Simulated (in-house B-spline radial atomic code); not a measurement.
Successive ionisation energies of flerovium; each step leads to the configuration of the next row (after the last: [Xe] 4f14 5d2). NIST's values go from ground level to ground level; the uncertainty of those that are theory runs from under 0.1 % in few-electron ions to several per cent in heavy many-electron ones. Computed with a radial B-spline atomic code at the basis-set limit: non-relativistic Hartree-Fock, average of the configuration, point nuclei.

For ions that NIST doesn't list, the configuration is carried over from the isoelectronic series.

This level leaves out relativity, spin-orbit splitting included, which matters for heavy ions.

```
  ion   configuration  ionisation energy (eV)  highest orbital  largest mean radius (bohr)
Fl36+  [Xe] 4f14 5d10                  1322.3               5d                     0.52731
Fl37+   [Xe] 4f14 5d9                  1365.2               5d                     0.52407
Fl38+   [Xe] 4f14 5d8                       ?                ?                           ?
Fl39+   [Xe] 4f14 5d7                  1452.2               5d                     0.51834
Fl40+   [Xe] 4f14 5d6                  1496.3               5d                     0.51553
Fl41+   [Xe] 4f14 5d5                  1540.6               5d                     0.51277
Fl42+   [Xe] 4f14 5d4                       ?                ?                           ?
Fl43+   [Xe] 4f14 5d3                  1630.5               5d                     0.50734
```

Task: Fill in the row of Fl38+.

Result: ionisation energy (eV): 1408.5; highest orbital: 5d; largest mean radius (bohr): 0.52119.

Task: Fill in the row of Fl42+.

Result: ionisation energy (eV): 1585.4; highest orbital: 5d; largest mean radius (bohr): 0.51004.

Cost: 9 timed runs behind this needed 0.06 to 0.12 s of wall time each (median 0.11 s), on one thread (processor not recorded).
